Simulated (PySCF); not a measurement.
**Bond energies at r²SCAN/def2-SVP beside a composite method**

PySCF, lowest determinants of a PBE0 search. The composite is CCSD(T) extrapolated to the basis-set limit from two correlation-consistent sets, with core-valence (CV) and scalar-relativistic (SR) terms as its label shows; it has no spin–orbit coupling and nothing beyond (T).

| species | state (unpaired electrons) | De r²SCAN (eV) | De composite (eV) | composite | dissociates to |
| --- | --- | --- | --- | --- | --- |
| SnI | doublet (π ↑) | 3.10 | 2.95 | CCSD(T)/CBS(DT) | Sn + I |
| GaS | doublet (σ ↑) | 3.90 | 3.61 | CCSD(T)/CBS(DT) | Ga + S |
| HgC | triplet (π ↑↑) | 0.85 | 0.54 | CCSD(T)/CBS(DT) | Hg + C |
| AtCl | singlet (closed shell) | 2.17 | 2.36 | CCSD(T)/CBS(TQ)+CV | At + Cl |
| AtBr | singlet (closed shell) | 2.02 | 2.10 | CCSD(T)/CBS(TQ) | At + Br |
| SI | doublet (π ↑) | 2.36 | 2.38 | CCSD(T)/CBS(TQ) | S + I |
| AtO | doublet (π ↑) | 2.12 | 2.22 | CCSD(T)/CBS(TQ) | At + O |
| LiO | doublet (π ↑) | 3.51 | 3.68 | CCSD(T)/CBS(TQ)+CV+SR | Li + O |

Question: Does r²SCAN bind more or less than the composite, by how much on average, and where is the difference largest?

Answer: r²SCAN/def2-SVP binds about as much on average, method and basis taken together: the mean signed difference is +0.02 eV and the mean absolute one 0.16 eV; it is largest for HgC (+0.31 eV).

The molecules are drawn from runs that passed checks on state, spin purity and fit, so the hardest cases are missing and the errors look smaller than over all diatomics.

Correlated steps freeze the inner cores (2 to 18 orbitals); shallow outer-core shells are correlated. Spin–orbit coupling is left out, which matters for elements this heavy, above all for dissociation energies. Where the molecule has an RHF reference, its open-shell atoms are computed with UHF. The CCSD T1 diagnostic is raised in AtO, a sign that a single reference may not be enough there. States were picked by a PBE0 search and need not be the measured ground states.
